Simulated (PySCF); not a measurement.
C3H9GeNO (SMILES C[O][Ge][N](C)C), singlet, geometry from GFN2-xTB.

PySCF was given this input:
```python
from pyscf import gto, scf, mcscf
import numpy

mol = gto.Mole()
mol.atom = '''
    Ge    0.49046528   -0.75415381    0.23101887
    O     1.55846973    0.37299052   -0.59102771
    C     1.80928574    1.59126538   -1.24035425
    H     1.60770621    2.43762203   -0.57842705
    H     2.86310201    1.61674955   -1.53151290
    H     1.19462452    1.69096135   -2.13888294
    N    -1.19169197    0.02263940    0.30463033
    C    -1.64397813    1.30112519   -0.18738225
    C    -2.26110621   -0.71526901    0.94080508
    H    -2.44430673    1.17947923   -0.92767791
    H    -2.03251856    1.92380182    0.62789158
    H    -0.81202938    1.82010262   -0.65593945
    H    -2.66830084   -0.16249381    1.79497976
    H    -3.08029919   -0.90719629    0.23861631
    H    -1.87398943   -1.67123404    1.29574663
'''
mol.basis = 'sto-3g'
mol.verbose = 4
mol.build()

mf = scf.RHF(mol)
mf.kernel()
mc = mcscf.CASSCF(mf, 3, 2)
mc.fix_spin_(ss=0.0)
mc.kernel()
occ = numpy.linalg.eigvalsh(mc.fcisolver.make_rdm1(mc.ci, mc.ncas, mc.nelecas))[::-1]
ss = mc.fcisolver.spin_square(mc.ci, mc.ncas, mc.nelecas)[0]
print('natural occupations', occ.round(4), ' <S^2>', round(ss, 4))
```

**Question.** Predict the number of basis functions from PySCF with CASSCF(2,3)/STO-3G.

**Answer.** 52

**Question.** Predict the SCF-reference HOMO-LUMO gap from CASSCF(2,3)/STO-3G.

**Answer.** 12.71 eV

**Question.** Estimate the SCF-reference HOMO energy that CASSCF(2,3)/STO-3G returns for this input.

**Answer.** -6.55 eV

**Question.** What SCF-reference Mulliken (on the basis functions themselves) charges in atom order does CASSCF(2,3)/STO-3G give?

**Answer.** Ge1 0.68, O2 -0.47, C3 -0.04, H4 0.05, H5 0.06, H6 0.05, N7 -0.46, C8 -0.09, C9 -0.09, H10 0.05, H11 0.05, H12 0.06, H13 0.05, H14 0.05, H15 0.06

**Question.** Estimate the total energy that CASSCF(2,3)/STO-3G returns for this input.

**Answer.** -2296.806528 Ha

**Question.** Predict the nuclear repulsion energy from CASSCF(2,3)/STO-3G.

**Answer.** 457.3637 Eh
